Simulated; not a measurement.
The numbers below are computed, except where a source is named.
Species: the holmium ion Ho3+. Configuration: [Xe] 4f10 (the NIST ground configuration).

Level of theory: scalar-relativistic Kohn-Sham, r2SCAN, spin-unpolarised, spherical densities, finite nucleus; meta-GGA in the generalised Kohn-Sham scheme; Fermi nuclear charge, rms radius 5.2022 fm (a radial shooting solver on a logarithmic mesh with Libxc functionals).

Energy parts (eV):
| part | energy |
|---|---|
| total | -343267.45 |
| kinetic | 371201.00 |
| electron-nucleus | -839128.01 |
| Hartree | 131998.30 |
| exchange-correlation | -7338.74 |

Orbitals (lengths in bohr, moments of r in powers of bohr; <r^-3> diverges for s and p1/2):
orbital	occ.	eigenvalue (eV)	<r^-3>
1s	2	-55600.77	-
2s	2	-9350.554	-
2p	6	-8284.346	13550
3s	2	-2123.138	-
3p	6	-1795.667	2911
3d	10	-1379.908	386.4
4s	2	-450.4907	-
4p	6	-342.0885	650.7
4d	10	-194.9867	72.93
5s	2	-81.5787	-
5p	6	-55.3855	88.59
4f	10	-34.8706	10.44
5d	0	-24.2701	5.462
6s	0	-21.8937	-

The highest occupied level is 4f at -34.871 eV. The density falls to 0.001 e/bohr^3 at r = 3.14 bohr. Summed over all electrons, <r^2> = 33.59 bohr^2, which gives a Langevin (diamagnetic) susceptibility term of -26.6 x 10^-6 cm^3/mol.

Timing: the calculation behind this needed 0.1 s (wall time) on one thread (processor not recorded).
